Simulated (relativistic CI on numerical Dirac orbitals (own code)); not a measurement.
# Inner-shell lines of Zn XXV

Method of calculation: Dirac-Coulomb-Breit CI, separate exchange-only KLI orbitals for each configuration, QED by a radiative potential, unscaled Slater integrals (own radial code, finite nucleus).

Configurations in the expansion: 1s2.2s2.2p2, 1s.2s2.2p3, 1s.2s2.2p2.3p, 1s.2s.2p3.3p, 1s2.2s.2p3, 1s.2s.2p4. Levels of other configurations are missing.

The table holds the strongest lines. The upper levels have an inner-shell vacancy. Auger decay, open to those above the ionisation limit, is not computed, and radiative decays to configurations outside the model are missing too. Absolute energies can be off by a few tenths of a per cent, so close lines can change order. LS names give the leading component, which can be well under half, for lower levels too. Brackets number the levels in order of energy.

| E (eV) | Upper | Lower | A (s⁻¹) | gA (s⁻¹) |
| --- | --- | --- | --- | --- |
| 8783.5 | 1s.2s.2p4 3D_3 [31] | 1s2.2s.2p3 3P°_2 [12] | 2.38e+14 | 1.67e+15 |
| 8793.0 | 1s.2s.2p4 5P_3 [25] | 1s2.2s.2p3 5S°_2 [6] | 3.95e+14 | 2.77e+15 |
| 8795.0 | 1s.2s.2p4 3P_2 [29] | 1s2.2s.2p3 3D°_3 [9] | 3.99e+14 | 2.00e+15 |
| 8796.8 | 1s.2s.2p4 1D_2 [38] | 1s2.2s.2p3 1D°_2 [14] | 3.07e+14 | 1.54e+15 |
| 8800.9 | 1s.2s2.2p3 3D°_3 [19] | 1s2.2s2.2p2 3P_2 [3] | 2.64e+14 | 1.85e+15 |
| 8802.0 | 1s.2s2.2p3 3D°_2 [18] | 1s2.2s2.2p2 3P_1 [2] | 3.57e+14 | 1.79e+15 |
| 8802.5 | 1s.2s.2p4 3P_2 [29] | 1s2.2s.2p3 3D°_2 [8] | 7.73e+14 | 3.87e+15 |
| 8807.5 | 1s.2s.2p4 3D_3 [31] | 1s2.2s.2p3 3D°_3 [9] | 5.40e+14 | 3.78e+15 |
| 8807.6 | 1s.2s.2p4 3D_1 [30] | 1s2.2s.2p3 3D°_1 [7] | 9.92e+14 | 2.98e+15 |
| 8807.8 | 1s.2s.2p4 3D_2 [32] | 1s2.2s.2p3 3D°_3 [9] | 3.09e+14 | 1.55e+15 |
| 8809.4 | 1s.2s.2p4 5P_2 [27] | 1s2.2s.2p3 5S°_2 [6] | 4.32e+14 | 2.16e+15 |
| 8810.1 | 1s.2s.2p4 3S_1 [36] | 1s2.2s.2p3 3P°_2 [12] | 6.55e+14 | 1.96e+15 |
| 8813.6 | 1s.2s2.2p3 3D°_1 [17] | 1s2.2s2.2p2 3P_0 [1] | 5.53e+14 | 1.66e+15 |
| 8815.5 | 1s.2s2.2p3 3P°_2 [24] | 1s2.2s2.2p2 1D_2 [4] | 7.09e+14 | 3.54e+15 |
| 8816.9 | 1s.2s2.2p3 3S°_1 [20] | 1s2.2s2.2p2 3P_1 [2] | 8.15e+14 | 2.44e+15 |
| 8818.7 | 1s.2s2.2p3 1D°_2 [21] | 1s2.2s2.2p2 3P_2 [3] | 7.00e+14 | 3.50e+15 |
| 8819.1 | 1s.2s.2p4 1P_1 [40] | 1s2.2s.2p3 1D°_2 [14] | 8.19e+14 | 2.46e+15 |
| 8821.6 | 1s.2s.2p4 3P_1 [33] | 1s2.2s.2p3 3D°_2 [8] | 5.32e+14 | 1.60e+15 |
| 8824.1 | 1s.2s2.2p3 3P°_1 [23] | 1s2.2s2.2p2 3P_2 [3] | 5.20e+14 | 1.56e+15 |
| 8829.9 | 1s.2s2.2p3 1P°_1 [26] | 1s2.2s2.2p2 1D_2 [4] | 7.60e+14 | 2.28e+15 |

The calculation behind this took 0.24 s (wall time) on one thread (processor not recorded).
